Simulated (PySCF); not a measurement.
Isomers of C5H9F3OP2, mass 204.008 u with the commonest isotopes. Level of theory: PBE0/pcSseg-1 in PySCF (dipole) on a GFN2-xTB geometry, gas phase. One conformer each, none proved a minimum here; rigid rotors.

**Question.** Order these by rotational constant B, largest first.
A. `[O:1]=[P:2]1([C:3]([F:4])([F:5])[F:6])[CH2:7][CH2:8][PH:9][CH2:10][CH2:11]1` with O1–P2–C7–C8 172°, P2–C7–C8–P9 -57°, C7–C8–P9–C10 61°, C8–P9–C10–C11 -61°
B. `[OH:1][CH2:2][CH2:3][CH2:4]/[P:5]=[P:6]\[CH2:7][C:8]([F:9])([F:10])[F:11]` with H–O1–C2–C3 -69°, O1–C2–C3–C4 70°, C2–C3–C4–P5 65°, C3–C4–P5–P6 -160°, P5–P6–C7–C8 94°
C. `[O:1]=[PH:2]1[CH2:3][CH2:4][P:5]([C:6]([F:7])([F:8])[F:9])[CH2:10][CH2:11]1` with O1–P2–C3–C4 -64°, P2–C3–C4–P5 -70°, C3–C4–P5–C6 168°, C4–P5–C10–C11 -71°

**Answer.** A (632.4 MHz), B (533.5 MHz), C (505.6 MHz).

**Question.** Order these by radius of gyration √(Σ m r²/M), smallest first.
A. `[O:1]=[PH:2]1[CH2:3][CH2:4][P:5]([C:6]([F:7])([F:8])[F:9])[CH2:10][CH2:11]1` with O1–P2–C3–C4 -64°, P2–C3–C4–P5 -70°, C3–C4–P5–C6 168°, C4–P5–C10–C11 -71°
B. `[O:1]=[P:2]1([C:3]([F:4])([F:5])[F:6])[CH2:7][CH2:8][PH:9][CH2:10][CH2:11]1` with O1–P2–C7–C8 172°, P2–C7–C8–P9 -57°, C7–C8–P9–C10 61°, C8–P9–C10–C11 -61°
C. `[OH:1][CH2:2][CH2:3][CH2:4]/[P:5]=[P:6]\[CH2:7][C:8]([F:9])([F:10])[F:11]` with H–O1–C2–C3 -69°, O1–C2–C3–C4 70°, C2–C3–C4–P5 65°, C3–C4–P5–P6 -160°, P5–P6–C7–C8 94°

**Answer.** B (2.223 Å), A (2.397 Å), C (2.545 Å).

**Question.** Order these by out-of-plane moment Σ m c² = (Ia + Ib − Ic)/2, smallest first.
A. `[O:1]=[PH:2]1[CH2:3][CH2:4][P:5]([C:6]([F:7])([F:8])[F:9])[CH2:10][CH2:11]1` with O1–P2–C3–C4 -64°, P2–C3–C4–P5 -70°, C3–C4–P5–C6 168°, C4–P5–C10–C11 -71°
B. `[OH:1][CH2:2][CH2:3][CH2:4]/[P:5]=[P:6]\[CH2:7][C:8]([F:9])([F:10])[F:11]` with H–O1–C2–C3 -69°, O1–C2–C3–C4 70°, C2–C3–C4–P5 65°, C3–C4–P5–P6 -160°, P5–P6–C7–C8 94°
C. `[O:1]=[P:2]1([C:3]([F:4])([F:5])[F:6])[CH2:7][CH2:8][PH:9][CH2:10][CH2:11]1` with O1–P2–C7–C8 172°, P2–C7–C8–P9 -57°, C7–C8–P9–C10 61°, C8–P9–C10–C11 -61°

**Answer.** B (92.63 u·Å²), A (125.34 u·Å²), C (177.56 u·Å²).

| SMILES | point group | Ia (u·Å²) | Ib (u·Å²) | Ic (u·Å²) | κ | μa (D) | μb (D) | μc (D) |
| --- | --- | --- | --- | --- | --- | --- | --- | --- |
| O=[PH]1CCP(C(F)(F)F)CC1 | Cs | 297.60 | 999.47 | 1046.37 | -0.96 | 1.54 | 0.00 | 3.47 |
| O=P1(C(F)(F)F)CCPCC1 | Cs | 386.51 | 799.11 | 830.50 | -0.93 | 3.17 | 1.24 | 0.02 |
| OCCC/P=P\CC(F)(F)F | C1 | 466.32 | 947.30 | 1228.35 | -0.64 | 0.20 | 1.27 | 2.88 |

Run times: 3 timed runs behind this (PBE0/pcSseg-1 NMR shielding; inputs of 20 atoms) took 59 to 73 s of wall time each, on one thread of Arm Neoverse V1 (where recorded). Some hosts were shared, so the times are rough.
